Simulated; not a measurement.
```yaml
crystal:
  periodic: [false, false, false]
  atoms:
    - {symbol: F, position_ang: [-2.446894, -1.571572, 0.911628]}
    - {symbol: Al, position_ang: [-1.130405, -0.853328, 0.252019]}
    - {symbol: N, position_ang: [-0.045481, 0.447068, 0.702302]}
    - {symbol: C, position_ang: [0.806932, 0.376024, -0.476804]}
    - {symbol: S, position_ang: [0.100565, -0.997414, -1.509006]}
    - {symbol: H, position_ang: [0.180005, 1.141804, 1.391564]}
    - {symbol: H, position_ang: [0.784031, 1.286889, -1.081915]}
    - {symbol: H, position_ang: [1.843247, 0.113529, -0.245489]}
basis:
  gaussian: {orbitals: cc-pVDZ}
magnetization: {spin_polarized: true, initial_magnetization: 2}
hamiltonian: {xc: {name: HF}}
correlation: {active_space: {window: {electrons: 2, orbitals: 1}}}
```

```sh
$ dft run in.yaml --threads 2 --pin off --events-out ev --progress --plain --max-ram 4352MiB
```

Problem. How does the program answer? (Best estimate.)

Solution. The program gave: The program refused the input.
```
Error: invalid value for `correlation.active_space`: it starts from restricted Hartree–Fock orbitals; set hamiltonian.xc: hf without magnetization.spin_polarized
```
